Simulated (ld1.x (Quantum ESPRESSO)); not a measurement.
Transferability test, RRKJ potential for actinium

actinium (Ac), norm-conserving RRKJ (Kleinman–Bylander form), made with ld1.x (Quantum ESPRESSO) 7.5 (PBE, scalar-relativistic). Core [Xe] 4f14 5d10 6s2, reference 6p6 6d1 7s2 7p0. Waves: 6p (bound): rc 3.35 bohr; 6d (bound): rc 3.95 bohr; 5f channel at 0.05 Ry: rc 3.55 bohr; 7s (bound): rc 4.05 bohr. Local part: the s channel. Core correction: none.

Energies are relative to the spin-unpolarised reference configuration 6p6 6d1 7s2 7p0; without spin polarisation the order of configurations can differ from experiment.

```tsv
valence configuration	charge	ΔE all-electron (eV)	error AE − PS (meV)
6p6 6d1 7s0 7p0	+2	17.509	-7.5
6p6 6d1 7s1 7p1	0	2.840	-260
6p6 6d1 7s0 7p2	0	5.823	-608
6p6 6d0 7s2 7p1	0	1.422	-310
6p6 6d1.5 7s1.5 7p0	0	0.859	-4.7
```

(1) What are ΔE and the potential's error for 6p6 6d1 7s1 7p0?

(2) What are ΔE and the potential's error for 6p6 6d0 7s0 7p0?

Levels in the configuration 6p6 6d1 7s0 7p0:

```tsv
level	all-electron (eV)	pseudo (eV)
6p	-32.487	-32.388
6d	-13.359	-13.320
```

Answers

(1) ΔE = 6.259 eV all-electron; the error (AE − PS) is -2.0 meV.

(2) ΔE = 34.590 eV all-electron; the error (AE − PS) is +64 meV.

ld1.x printed “convergence not achieved” for 4 of the counted tests; their residual had stalled under 1e-8, short of the target of 1e-14.

Run time: the calculation behind this took 3.9 s of wall time on one thread (processor not recorded).
